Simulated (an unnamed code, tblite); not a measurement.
Removing an electron: GaH2(NCO) (CH2GaNO). The state is a singlet with charge 0. Geometry: B3LYP-D4/def2-SVP. The unnamed code, gas phase; energy differences of separate SCF runs; the oxidised species was run as a doublet alone.

| atom | x (Å) | y (Å) | z (Å) |
| --- | --- | --- | --- |
| Ga1 | -1.2811 | 0.1506 | 0.0819 |
| H2 | -1.7810 | 0.8324 | 1.3918 |
| H3 | -2.0989 | -0.3782 | -1.1353 |
| N4 | 0.5389 | -0.0529 | -0.0502 |
| C5 | 1.7291 | -0.2028 | -0.1125 |
| O6 | 2.8930 | -0.3491 | -0.1757 |

The xTB rows come from tblite. Correlated methods freeze 12 core orbitals; core or outer-core shells of Ga are correlated, in sets that lack core-valence functions. In CCSD on the charge 1 doublet the largest single amplitude is 0.17, so its Hartree–Fock determinant may place the open shell otherwise than the density functionals do.

| level | −HOMO (eV) | vertical IE (eV) | −LUMO (eV) | HOMO–LUMO gap (eV) | remarks |
| --- | --- | --- | --- | --- | --- |
| PBE-D4/def2-TZVP | 6.78 | 9.95 | 2.75 | 4.04 | – |
| PBE0-D4/def2-TZVP | 8.12 | 10.27 | 1.97 | 6.15 | – |
| CCSD/def2-TZVPP | – | 10.43 | – | – | spin-contaminated (⟨S²⟩ 0.92) (+1 doublet) |
| CCSD(T)/def2-TZVPP | – | 10.50 | – | – | spin-contaminated (⟨S²⟩ 0.92) (+1 doublet) |

(1) Estimate the rows for GFN1-xTB, GFN2-xTB, HF/def2-TZVPP, r2SCAN-D4/def2-TZVP.

Answers

(1) 
```csv
level,−HOMO (eV),vertical IE (eV),−LUMO (eV),HOMO–LUMO gap (eV),remarks
GFN1-xTB,12.14,15.34,6.22,5.92,–
GFN2-xTB,12.03,15.03,7.00,5.03,–
HF/def2-TZVPP,–,9.37,–,–,spin-contaminated (⟨S²⟩ 0.92) (+1 doublet)
r2SCAN-D4/def2-TZVP,7.07,10.07,2.46,4.61,–
```

Run but left out: MP2/def2-TZVPP (charge +1 doublet: ⟨S²⟩ 0.92, where a pure state has 0.75).  Raw xTB energy differences between charge states are shifted by several eV; the methods need an empirical correction for them.

Wall time of the runs with 6 atoms in the input: PBE-D4/def2-TZVP single point in the unnamed code (2 runs), 0.75 to 1.4 s each on 4 threads; PBE0-D4/def2-TZVP single point in the unnamed code (2 runs), 1 to 2.7 s each on 4 threads; r2SCAN-D4/def2-TZVP single point in the unnamed code (2 runs), 1.7 to 3.1 s each on 4 threads; CCSD(T)/def2-TZVPP single point in the unnamed code (2 runs), 21 s to 3.2 min each on 4 threads. They ran on AMD EPYC 7B13. Each time covers all that its run computed. The hosts were shared, and the unnamed code was a development build.
